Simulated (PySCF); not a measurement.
H2Si2, singlet, at a GFN2-xTB geometry, with bond 4-2 at 1.4 times its length; CASSCF(6,5)/def2-SVP in PySCF.

Here is a job for PySCF.
```python
from pyscf import gto, scf, mcscf, mp
import numpy

mol = gto.M(
    atom='''
Si    0.59271063    0.95845026   -0.03926627
Si   -0.59085046   -0.95760218   -0.07326970
H     1.72758118    0.44422945    0.81991572
H    -2.21873284   -0.25550288    1.08713087
''',
    basis='def2-svp',
    verbose=4,
)

mf = scf.RHF(mol)
mf.kernel()
mc = mcscf.CASSCF(mf, 5, 6)
mc.fix_spin_(ss=0.0)
noons, natorbs = mcscf.addons.make_natural_orbitals(mp.MP2(mf).run())
mc.kernel(natorbs)
occ = numpy.linalg.eigvalsh(mc.fcisolver.make_rdm1(mc.ci, mc.ncas, mc.nelecas))[::-1]
ss = mc.fcisolver.spin_square(mc.ci, mc.ncas, mc.nelecas)[0]
print('natural occupations', occ.round(4), ' <S^2>', round(ss, 4))
```

Question: Write the output that PySCF gives for this input, abridged.

Answer: 
```
PySCF version 2.14.0

[INPUT] verbose = 4
[INPUT] num. atoms = 4
[INPUT] num. electrons = 30
[INPUT] charge = 0
[INPUT] spin (= nelec alpha-beta = 2S) = 0
[INPUT] symmetry False subgroup None
[INPUT] Mole.unit = angstrom
[INPUT] Symbol           X                Y                Z      unit          X                Y                Z       unit  Magmom
[...]
nuclear repulsion = 59.4392307890804
number of shells = 22
number of NR pGTOs = 86
number of NR cGTOs = 46
basis = def2-svp
ecp = {}

******** <class 'pyscf.scf.hf.RHF'> ********
method = RHF
initial guess = minao
damping factor = 0
level_shift factor = 0
DIIS = <class 'pyscf.scf.diis.CDIIS'>
diis_start_cycle = 1
diis_space = 8
diis_damp = 0
SCF conv_tol = 1e-09
SCF conv_tol_grad = None
SCF max_cycles = 50
direct_scf = True
direct_scf_tol = 1e-13
Set gradient conv threshold to 3.16228e-05
Initial guess from minao.
init E= -578.301870418576
[...]
cycle= 1 E= -578.634710466811  delta_E= -0.333  |g|= 0.169  |ddm|= 1.87
[...]
cycle= 2 E= -578.655113432448  delta_E= -0.0204  |g|= 0.058  |ddm|= 0.402
[...]
cycle= 3 E= -578.659219904485  delta_E= -0.00411  |g|= 0.0283  |ddm|= 0.159
[...]
cycle= 4 E= -578.660753191898  delta_E= -0.00153  |g|= 0.0128  |ddm|=  0.1
[...]
cycle= 5 E= -578.661356357327  delta_E= -0.000603  |g|= 0.00745  |ddm|= 0.0688
[...]
cycle= 6 E= -578.661606114729  delta_E= -0.00025  |g|= 0.00405  |ddm|= 0.0511
[...]
cycle= 7 E= -578.66169457292  delta_E= -8.85e-05  |g|= 0.00155  |ddm|= 0.0386
[...]
cycle= 8 E= -578.661705223071  delta_E= -1.07e-05  |g|= 0.0003  |ddm|= 0.0155
[...]
cycle= 9 E= -578.661705475384  delta_E= -2.52e-07  |g|= 8.57e-05  |ddm|= 0.00229
[...]
cycle= 10 E= -578.661705491434  delta_E= -1.6e-08  |g|= 3.26e-05  |ddm|= 0.000469
[...]
cycle= 11 E= -578.661705494386  delta_E= -2.95e-09  |g|= 1.38e-05  |ddm|= 0.0002
[...]
cycle= 12 E= -578.661705495019  delta_E= -6.33e-10  |g|= 5.88e-06  |ddm|= 9.34e-05
[...]
Extra cycle  E= -578.661705495085  delta_E= -6.64e-11  |g|= 3.98e-06  |ddm|= 1.63e-05
converged SCF energy = -578.661705495085

******** <class 'pyscf.mp.mp2.RMP2'> ********
nocc = 15, nmo = 46
E(RMP2) = -578.843372031217  E_corr = -0.181666536132308
E(SCS-RMP2) = -578.852602913498  E_corr = -0.190897418413055
E_corr(same-spin) = -0.0312720287835167
E_corr(oppo-spin) = -0.150394507348791

******** <class 'pyscf.mcscf.mc1step.CASSCF'> ********
CAS (3e+3e, 5o), ncore = 12, nvir = 29
max_cycle_macro = 50
max_cycle_micro = 4
conv_tol = 1e-07
conv_tol_grad = None
orbital rotation max_stepsize = 0.02
orbital rotation threshold for CI restart = 0.01
augmented hessian ah_max_cycle = 30
augmented hessian ah_conv_tol = 1e-12
augmented hessian ah_linear dependence = 1e-14
augmented hessian ah_level shift = 1e-08
augmented hessian ah_start_tol = 2.5
augmented hessian ah_start_cycle = 3
augmented hessian ah_grad_trust_region = 3
kf_trust_region = 3
kf_interval = 4
ci_response_space = 4
ci_grad_trust_region = 3
with_dep4 0
natorb = False
canonicalization = True
sorting_mo_energy = False
ao2mo_level = 2
internal_rotation = False
******** <class 'pyscf.fci.addons.SpinPenaltyFCISolver'> ********
max. cycles = 50
conv_tol = 1e-08
davidson only = True
linear dependence = 1e-12
level shift = 0.001
max iter space = 12
nroots = 1
pspace_size = 400
spin = None
CASCI E = -578.689468050904  S^2 = 0.0000000
Set conv_tol_grad to 0.000316228
macro iter   1 ( 21 JK    4 micro), CASSCF E = -578.701531690698  dE = -1.20636398e-02  S^2 = 0.0000000
               |grad[o]|=0.0496  |grad[c]|=0.0235  |ddm|=0.0379  |maxRot[o]|=0.206
macro iter   2 ( 21 JK    4 micro), CASSCF E = -578.703357303527  dE = -1.82561283e-03  S^2 = 0.0000000
               |grad[o]|=0.0253  |grad[c]|=0.00482  |ddm|=0.0264  |maxRot[o]|=0.0798
macro iter   3 ( 21 JK    4 micro), CASSCF E = -578.703398863957  dE = -4.15604297e-05  S^2 = 0.0000000
               |grad[o]|=0.0079  |grad[c]|=0.003  |ddm|=0.00295  |maxRot[o]|=0.0178
macro iter   4 ( 21 JK    4 micro), CASSCF E = -578.703433599304  dE = -3.47353473e-05  S^2 = 0.0000000
               |grad[o]|=0.00713  |grad[c]|=0.00282  |ddm|=0.00261  |maxRot[o]|=0.024
macro iter   5 ( 19 JK    4 micro), CASSCF E = -578.703569381230  dE = -1.35781926e-04  S^2 = 0.0000000
               |grad[o]|=0.0063  |grad[c]|=0.00267  |ddm|=0.0114  |maxRot[o]|=0.0566
macro iter   6 ( 21 JK    4 micro), CASSCF E = -578.703566845613  dE =  2.53561723e-06  S^2 = 0.0000000
               |grad[o]|=0.00312  |grad[c]|=0.00289  |ddm|=0.00243  |maxRot[o]|=0.00758
macro iter   7 ( 21 JK    4 micro), CASSCF E = -578.703590593088  dE = -2.37474753e-05  S^2 = 0.0000000
               |grad[o]|=0.00288  |grad[c]|=0.000821  |ddm|=0.000845  |maxRot[o]|=0.048
macro iter   8 ( 21 JK    4 micro), CASSCF E = -578.703594311209  dE = -3.71812121e-06  S^2 = 0.0000000
               |grad[o]|=0.00297  |grad[c]|=0.00147  |ddm|=0.00118  |maxRot[o]|=0.00122
macro iter   9 ( 21 JK    4 micro), CASSCF E = -578.703596742952  dE = -2.43174270e-06  S^2 = 0.0000000
               |grad[o]|=0.00285  |grad[c]|=0.00203  |ddm|=0.00175  |maxRot[o]|=0.0023
macro iter  10 ( 21 JK    4 micro), CASSCF E = -578.703596406877  dE =  3.36074891e-07  S^2 = 0.0000000
               |grad[o]|=0.00269  |grad[c]|=0.00241  |ddm|=0.00205  |maxRot[o]|=0.00436
macro iter  11 ( 21 JK    4 micro), CASSCF E = -578.703625625357  dE = -2.92184803e-05  S^2 = 0.0000000
               |grad[o]|=0.0026  |grad[c]|=0.000661  |ddm|=0.000705  |maxRot[o]|=0.0413
macro iter  12 ( 21 JK    4 micro), CASSCF E = -578.703630065680  dE = -4.44032264e-06  S^2 = 0.0000000
               |grad[o]|=0.00267  |grad[c]|=0.00133  |ddm|=0.00115  |maxRot[o]|=0.00188
macro iter  13 ( 21 JK    4 micro), CASSCF E = -578.703632140560  dE = -2.07487983e-06  S^2 = 0.0000000
               |grad[o]|=0.00255  |grad[c]|=0.00192  |ddm|=0.00167  |maxRot[o]|=0.00223
macro iter  14 ( 21 JK    4 micro), CASSCF E = -578.703630905604  dE =  1.23495624e-06  S^2 = 0.0000000
[...]
macro iter  22 ( 21 JK    4 micro), CASSCF E = -578.703714844953  dE =  3.33191338e-06  S^2 = 0.0000000
               |grad[o]|=0.00193  |grad[c]|=0.0024  |ddm|=0.00174  |maxRot[o]|=0.00454
macro iter  23 ( 21 JK    4 micro), CASSCF E = -578.703761775408  dE = -4.69304549e-05  S^2 = 0.0000000
               |grad[o]|=0.00198  |grad[c]|=0.00056  |ddm|=0.000659  |maxRot[o]|=0.0404
macro iter  24 ( 21 JK    4 micro), CASSCF E = -578.703766585795  dE = -4.81038740e-06  S^2 = 0.0000000
               |grad[o]|=0.00196  |grad[c]|=0.00125  |ddm|=0.001  |maxRot[o]|=0.00269
macro iter  25 ( 21 JK    4 micro), CASSCF E = -578.703766509516  dE =  7.62796617e-08  S^2 = 0.0000000
               |grad[o]|=0.00181  |grad[c]|=0.00195  |ddm|=0.00132  |maxRot[o]|=0.00196
macro iter  26 ( 21 JK    4 micro), CASSCF E = -578.703808902272  dE = -4.23927568e-05  S^2 = 0.0000000
               |grad[o]|=0.00172  |grad[c]|=0.000433  |ddm|=0.000531  |maxRot[o]|=0.034
macro iter  27 ( 21 JK    4 micro), CASSCF E = -578.703813681195  dE = -4.77892297e-06  S^2 = 0.0000000
               |grad[o]|=0.0017  |grad[c]|=0.00113  |ddm|=0.000863  |maxRot[o]|=0.00348
macro iter  28 ( 21 JK    4 micro), CASSCF E = -578.703813600254  dE =  8.09411631e-08  S^2 = 0.0000000
               |grad[o]|=0.00157  |grad[c]|=0.00189  |ddm|=0.00117  |maxRot[o]|=0.00151
macro iter  29 ( 21 JK    4 micro), CASSCF E = -578.703855377328  dE = -4.17770739e-05  S^2 = 0.0000000
               |grad[o]|=0.00151  |grad[c]|=0.000388  |ddm|=0.000524  |maxRot[o]|=0.0326
macro iter  30 ( 21 JK    4 micro), CASSCF E = -578.703859536261  dE = -4.15893248e-06  S^2 = 0.0000000
               |grad[o]|=0.00148  |grad[c]|=0.00111  |ddm|=0.000798  |maxRot[o]|=0.00339
macro iter  31 ( 21 JK    4 micro), CASSCF E = -578.703859097692  dE =  4.38568691e-07  S^2 = 0.0000000
               |grad[o]|=0.00137  |grad[c]|=0.00193  |ddm|=0.00108  |maxRot[o]|=0.00139
macro iter  32 ( 21 JK    4 micro), CASSCF E = -578.703900980489  dE = -4.18827969e-05  S^2 = 0.0000000
               |grad[o]|=0.00133  |grad[c]|=0.000364  |ddm|=0.000538  |maxRot[o]|=0.0322
macro iter  33 ( 21 JK    4 micro), CASSCF E = -578.703904466502  dE = -3.48601350e-06  S^2 = 0.0000000
               |grad[o]|=0.0013  |grad[c]|=0.00112  |ddm|=0.000751  |maxRot[o]|=0.00312
macro iter  34 ( 21 JK    4 micro), CASSCF E = -578.703903796732  dE =  6.69770429e-07  S^2 = 0.0000000
               |grad[o]|=0.00121  |grad[c]|=0.00203  |ddm|=0.000995  |maxRot[o]|=0.00121
macro iter  35 ( 21 JK    4 micro), CASSCF E = -578.703945415366  dE = -4.16186341e-05  S^2 = 0.0000000
               |grad[o]|=0.00121  |grad[c]|=0.000351  |ddm|=0.000574  |maxRot[o]|=0.0322
macro iter  36 ( 21 JK    4 micro), CASSCF E = -578.703948111002  dE = -2.69563577e-06  S^2 = 0.0000000
               |grad[o]|=0.00116  |grad[c]|=0.00114  |ddm|=0.000722  |maxRot[o]|=0.00262
macro iter  37 ( 21 JK    4 micro), CASSCF E = -578.703947379735  dE =  7.31267050e-07  S^2 = 0.0000000
               |grad[o]|=0.00109  |grad[c]|=0.00214  |ddm|=0.000905  |maxRot[o]|=0.000948
macro iter  38 ( 21 JK    4 micro), CASSCF E = -578.703988456651  dE = -4.10769167e-05  S^2 = 0.0000000
               |grad[o]|=0.00112  |grad[c]|=0.000358  |ddm|=0.000823  |maxRot[o]|=0.0321
macro iter  39 ( 21 JK    4 micro), CASSCF E = -578.703989975682  dE = -1.51903032e-06  S^2 = 0.0000000
               |grad[o]|=0.00104  |grad[c]|=0.00117  |ddm|=0.000717  |maxRot[o]|=0.0017
macro iter  40 ( 21 JK    4 micro), CASSCF E = -578.703989154101  dE =  8.21580898e-07  S^2 = 0.0000000
               |grad[o]|=0.00102  |grad[c]|=0.00226  |ddm|=0.000783  |maxRot[o]|=0.000886
macro iter  41 ( 17 JK    4 micro), CASSCF E = -578.704044690178  dE = -5.55360772e-05  S^2 = 0.0000000
               |grad[o]|=0.00108  |grad[c]|=0.00169  |ddm|=0.00108  |maxRot[o]|=0.0462
macro iter  42 ( 19 JK    4 micro), CASSCF E = -578.704069680946  dE = -2.49907680e-05  S^2 = 0.0000000
               |grad[o]|=0.001  |grad[c]|=0.00271  |ddm|=0.00129  |maxRot[o]|=0.0226
macro iter  43 ( 21 JK    4 micro), CASSCF E = -578.704068629128  dE =  1.05181766e-06  S^2 = 0.0000000
               |grad[o]|=0.00119  |grad[c]|=0.0025  |ddm|=0.000684  |maxRot[o]|=0.00101
macro iter  44 ( 21 JK    4 micro), CASSCF E = -578.704104547543  dE = -3.59184145e-05  S^2 = 0.0000000
               |grad[o]|=0.00122  |grad[c]|=0.00187  |ddm|=0.000613  |maxRot[o]|=0.0321
macro iter  45 ( 12 JK    3 micro), CASSCF E = -578.704174172778  dE = -6.96252355e-05  S^2 = 0.0000000
               |grad[o]|=0.00115  |grad[c]|=0.00374  |ddm|=0.000955  |maxRot[o]|=0.0671
macro iter  46 ( 12 JK    3 micro), CASSCF E = -578.704257188365  dE = -8.30155869e-05  S^2 = 0.0000000
               |grad[o]|=0.00107  |grad[c]|=0.00811  |ddm|=0.0017  |maxRot[o]|=  0.1
macro iter  47 ( 12 JK    3 micro), CASSCF E = -578.704332139334  dE = -7.49509692e-05  S^2 = 0.0000000
               |grad[o]|=0.00121  |grad[c]|=0.0112  |ddm|=0.00332  |maxRot[o]|=0.122
macro iter  48 (  7 JK    2 micro), CASSCF E = -578.704364128399  dE = -3.19890642e-05  S^2 = 0.0000000
               |grad[o]|=0.00119  |grad[c]|=0.00272  |ddm|=0.00174  |maxRot[o]|=0.0632
macro iter  49 (  6 JK    2 micro), CASSCF E = -578.704382933514  dE = -1.88051157e-05  S^2 = 0.0000000
               |grad[o]|=0.000837  |grad[c]|=0.00145  |ddm|=0.00142  |maxRot[o]|=0.0475
macro iter  50 (  6 JK    2 micro), CASSCF E = -578.704396238860  dE = -1.33053459e-05  S^2 = 0.0000000
               |grad[o]|=0.000643  |grad[c]|=0.00135  |ddm|=0.00176  |maxRot[o]|=0.0487
1-step CASSCF not converged,  50 macro (971 JK 191 micro) steps
CASSCF canonicalization
Density matrix diagonal elements [1.97099722 1.95031715 1.91795762 0.1066991  0.05402891]
CASSCF energy = -578.704396238860
CASCI E = -578.704396238860  E(CI) = -6.43336115963814  S^2 = 0.0000000
natural occupations [1.9972 1.9516 1.8948 0.1068 0.0495]  <S^2> 0.0
```

The run did not converge; its last values are not results.
